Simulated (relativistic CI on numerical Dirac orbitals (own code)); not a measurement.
## Inner-shell lines of Ho41+

Computed by Dirac-Coulomb-Breit CI, orbitals from a KLI potential per configuration, QED by a radiative potential, valence Slater integrals scaled by 0.85 (own radial code, finite nucleus).

Configuration list (outside the closed core 1s2 2s2 3s2 3p6): 2p⁶3d⁸, 2p⁵3d⁹, 2p⁵3d⁸4s, 2p⁵3d⁸4d. Levels of other configurations are missing.

The table holds the strongest lines. The upper levels have an inner-shell vacancy. Auger decay, open to those above the ionisation limit, is not computed, and radiative decays to configurations outside the model are missing too. Absolute energies can be off by a few tenths of a per cent, and at this charge the scaling can make term splittings too narrow, so close lines can change order. LS names give the leading component, which can be well under half, for lower levels too. Brackets number the levels in order of energy.

```csv
E (eV),Upper,Lower,A (s⁻¹),gA (s⁻¹)
6826.5,2p⁵3d⁹ ¹D°2 [11],2p⁶3d⁸ ¹D2 [2],7.53e+14,3.76e+15
6827.8,2p⁵3d⁹ ³F°4 [10],2p⁶3d⁸ ³F4 [1],3.50e+14,3.15e+15
6833.5,2p⁵3d⁹ ³F°3 [15],2p⁶3d⁸ ¹G4 [7],8.63e+14,6.04e+15
6838.1,2p⁵3d⁹ ³P°1 [16],2p⁶3d⁸ ³P2 [5],7.46e+14,2.24e+15
6838.7,2p⁵3d⁹ ³D°2 [14],2p⁶3d⁸ ³F3 [4],7.49e+14,3.74e+15
6841.7,2p⁵3d⁹ ³D°3 [12],2p⁶3d⁸ ³F4 [1],1.18e+15,8.23e+15
6843.9,2p⁵3d⁹ ¹P°1 [13],2p⁶3d⁸ ¹D2 [2],6.09e+14,1.83e+15
7640.5,2p⁵3d⁹ ³P°2 [18],2p⁶3d⁸ ³P1 [6],3.51e+14,1.75e+15
7642.3,2p⁵3d⁹ ³F°2 [20],2p⁶3d⁸ ³F2 [8],5.76e+14,2.88e+15
7642.4,2p⁵3d⁹ ³F°3 [19],2p⁶3d⁸ ¹G4 [7],7.67e+14,5.37e+15
7644.5,2p⁵3d⁹ ³P°2 [18],2p⁶3d⁸ ³P2 [5],4.46e+14,2.23e+15
7651.9,2p⁵3d⁹ ³P°2 [18],2p⁶3d⁸ ³F3 [4],3.64e+14,1.82e+15
7653.8,2p⁵3d⁹ ³F°3 [19],2p⁶3d⁸ ³F3 [4],3.16e+14,2.21e+15
7656.7,2p⁵3d⁹ ³D°1 [21],2p⁶3d⁸ ³F2 [8],9.61e+14,2.88e+15
8414.7,2p⁵3d⁸4d ¹G°4 [274],2p⁶3d⁸ ¹G4 [7],2.32e+14,2.08e+15
8417.7,2p⁵3d⁸4d ³G°3 [322],2p⁶3d⁸ ³F2 [8],3.44e+14,2.41e+15
8418.2,2p⁵3d⁸4d ³G°5 [148],2p⁶3d⁸ ³F4 [1],1.63e+14,1.80e+15
9248.6,2p⁵3d⁸4d ³G°5 [370],2p⁶3d⁸ ³F4 [1],1.86e+14,2.04e+15
9248.8,2p⁵3d⁸4d ³F°4 [371],2p⁶3d⁸ ³F4 [1],2.19e+14,1.97e+15
9251.1,2p⁵3d⁸4d ³I°5 [445],2p⁶3d⁸ ¹G4 [7],1.72e+14,1.89e+15
```

The run behind this took 0.77 s of wall time on one thread (processor not recorded).
